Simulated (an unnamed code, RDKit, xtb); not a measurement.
Molecule: C$_{3}$H$_{8}$Si, charge 0, multiplicity 1. SMILES: C=CC[SiH3]

Atoms: C1, C2, C3, Si4, H5, H6, H7, H8, H9, H10, H11, H12. Bonds: C1-C2, C1-H5, C1-H6, C2-C3, C2-H7, C3-Si4, C3-H8, C3-H9, Si4-H10, Si4-H11, Si4-H12.

Optimised bond lengths (Å) and angles (degrees) at several levels: GFN-FF with xtb; UFF with RDKit; GFN2-xTB with xtb; SVWN5/def2-TZVP with the unnamed code; wB97X-V/def2-TZVP with the unnamed code.

```json
[
 {"coordinate": "C1-C2", "GFN-FF": "1.319", "UFF": "1.337", "GFN2-xTB": "1.321", "SVWN5/def2-TZVP": "1.328", "wB97X-V/def2-TZVP": "1.328"},
 {"coordinate": "C1-H5", "GFN-FF": "1.073", "UFF": "1.085", "GFN2-xTB": "1.077", "SVWN5/def2-TZVP": "1.093", "wB97X-V/def2-TZVP": "1.085"},
 {"coordinate": "C1-H6", "GFN-FF": "1.072", "UFF": "1.086", "GFN2-xTB": "1.078", "SVWN5/def2-TZVP": "1.096", "wB97X-V/def2-TZVP": "1.087"},
 {"coordinate": "C2-C3", "GFN-FF": "1.480", "UFF": "1.501", "GFN2-xTB": "1.486", "SVWN5/def2-TZVP": "1.477", "wB97X-V/def2-TZVP": "1.501"},
 {"coordinate": "C2-H7", "GFN-FF": "1.080", "UFF": "1.086", "GFN2-xTB": "1.083", "SVWN5/def2-TZVP": "1.100", "wB97X-V/def2-TZVP": "1.090"},
 {"coordinate": "C3-Si4", "GFN-FF": "1.890", "UFF": "1.874", "GFN2-xTB": "1.911", "SVWN5/def2-TZVP": "1.875", "wB97X-V/def2-TZVP": "1.887"},
 {"coordinate": "C3-H8", "GFN-FF": "1.093", "UFF": "1.110", "GFN2-xTB": "1.091", "SVWN5/def2-TZVP": "1.105", "wB97X-V/def2-TZVP": "1.097"},
 {"coordinate": "C3-H9", "GFN-FF": "1.092", "UFF": "1.111", "GFN2-xTB": "1.091", "SVWN5/def2-TZVP": "1.104", "wB97X-V/def2-TZVP": "1.096"},
 {"coordinate": "C2-C1-H5", "GFN-FF": "122.0", "UFF": "120.0", "GFN2-xTB": "122.2", "SVWN5/def2-TZVP": "121.6", "wB97X-V/def2-TZVP": "121.4"},
 {"coordinate": "C2-C1-H6", "GFN-FF": "121.0", "UFF": "120.9", "GFN2-xTB": "121.6", "SVWN5/def2-TZVP": "121.1", "wB97X-V/def2-TZVP": "121.5"},
 {"coordinate": "H5-C1-H6", "GFN-FF": "117.0", "UFF": "119.0", "GFN2-xTB": "116.3", "SVWN5/def2-TZVP": "117.3", "wB97X-V/def2-TZVP": "117.1"},
 {"coordinate": "C1-C2-C3", "GFN-FF": "122.9", "UFF": "121.8", "GFN2-xTB": "124.8", "SVWN5/def2-TZVP": "125.3", "wB97X-V/def2-TZVP": "125.2"},
 {"coordinate": "C1-C2-H7", "GFN-FF": "119.3", "UFF": "119.1", "GFN2-xTB": "119.9", "SVWN5/def2-TZVP": "118.7", "wB97X-V/def2-TZVP": "118.8"}
]
```
